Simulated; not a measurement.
Question: The rutherfordium ion Rf+, configuration [Rn] 5f14 6d2 7s1 (not the ground configuration). Calculated with a radial shooting solver on a logarithmic mesh with Libxc functionals: scalar-relativistic Kohn-Sham, SCAN, spin-unpolarised, spherical densities, finite nucleus; meta-GGA in the generalised Kohn-Sham scheme; Fermi nuclear charge, rms radius 5.95 fm (estimated from 0.836 A^(1/3) + 0.57 fm). Some entries of the table are withheld. Estimate them.

orbital  occ.  eigenvalue (hartree)  <1/r> (bohr^-1)
1s          2             -5799.382            156.3
2s          2             -1141.393            36.96
2p          6             -899.2170              (1)
3s          2             -299.9590            13.41
3p          6             -234.3399            11.05
3d         10             -187.8770            10.07
4s          2             -82.28349            5.870
4p          6             -60.92597            4.970
4d         10             -43.13284            4.469
4f         14             -25.66174            4.122
5s          2             -19.70812            2.731
5p          6             -12.80567            2.300
5d         10                   (2)            1.946
6s          2              -3.06793            1.161
6p          6              -1.49320              (3)
5f         14              -0.90364            1.409
7s          1              -0.43743           0.4135
6d          2                   (4)           0.5187

Answer: 
(1) 2p <1/r> (bohr^-1): 28.36
(2) 5d eigenvalue (hartree): -6.57269
(3) 6p <1/r> (bohr^-1): 0.8758
(4) 6d eigenvalue (hartree): -0.32081

The calculation behind this took 0.23 s on one thread (processor not recorded).
